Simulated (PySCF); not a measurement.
Compound: C₄H₈OS₂ (charge -1 and doublet state).
SMILES with atom numbers: `[CH3:1][O:2][C:3]([S-:4])[CH2:5][CH2:6][SH:7]` (hydrogens: H8, H9, H10 on C1; H11, H12 on C5; H13, H14 on C6; H15 on S7)

Structure used (GFN2-xTB), in Å, numbered top down from 1:
```
atom  x, y, z in Å
C1     2.506   -0.133    0.294
O2     1.265   -0.721    0.084
C3     0.352    0.067   -0.668
S4     0.492    1.776   -0.716
C5    -0.992   -0.583   -0.718
C6    -1.874   -0.326    0.518
S7    -2.531    1.374    0.539
H8     3.091   -0.828    0.902
H9     3.030    0.057   -0.654
H10    2.406    0.827    0.818
H11   -1.532   -0.234   -1.605
H12   -0.840   -1.666   -0.797
H13   -1.295   -0.476    1.431
H14   -2.743   -0.989    0.529
H15   -1.339    1.865    0.023
```

The hyperfine couplings belong to this conformer and change with its torsions.

Method used: UKS B3LYP, pcH-1 on C H O S, non-relativistic, mean-field spin-orbit, GIAO (PySCF). Whether the extra electron is bound in the gas phase wasn't checked; a finite basis holds it in any case. The geometry wasn't refined by DFT: couplings that depend on bond lengths, twists or pyramidal angles can differ widely from those at the functional's own minimum, by a factor of two or more for some ions and for spin on atoms past the first row. Stability of the SCF solution: not tested.

Task: Match the computed a_iso(13C) values +189.0, +60.3, -13.6 MHz with the sites C3; C5; C6.

Result: 
```tsv
site	a_iso (MHz)	ρ(0) (bohr⁻³)	position	distance from C3 (Å)	spin population	largest |T| (MHz)
C3	+189.0	+0.1679	largest spin population	0.00	+0.69	129.5
C5	-13.6	-0.0121	1 bond from C3	1.49	-0.03	3.8
C6	+60.3	+0.0536	2 bonds from C3	2.55	+0.03	8.4
```

Task: The isotropic 33S couplings are +9.5, +2.5 MHz. Assign them to S4; S7.

Result: 
| site | a_iso (MHz) | ρ(0) (bohr⁻³) | position | distance from C3 (Å) | spin population | largest \|T\| (MHz) |
| --- | --- | --- | --- | --- | --- | --- |
| S4 | +9.5 | +0.0277 | 1 bond from C3 | 1.72 | +0.20 | 42.0 |
| S7 | +2.5 | +0.0073 | 3 bonds from C3 | 3.39 | +0.01 | 3.1 |

ρ(0) is the spin density at the nucleus and T the dipolar tensor; a_iso includes a spin–orbit part; entries for several nuclei are means. The largest Mulliken spin populations are on C3 (+0.69) and S4 (+0.20). The angles at C3 add up to 352.2°, so it is slightly pyramidal.

Class means assume fast exchange of nuclei equivalent by connectivity; if that motion is slow, each nucleus keeps its own coupling. The three 1H nuclei of mean +6.0 MHz run from -1.7 to 14.0 MHz in the frozen geometry. The 1H value of +4.9 MHz is a mean of couplings from -2.8 to 12.6 MHz in this one geometry, not an average over conformers. The 1H value of +19.4 MHz is a mean of couplings from 16.5 to 22.2 MHz in this one geometry, not an average over conformers.

Hardware: Arm Neoverse V1, one thread, no GPU, shared host with 32 logical CPUs at a one-minute load of 24. Cost: 90 s wall (with the writing of density and orbital grids), 1.0 GiB resident at most.
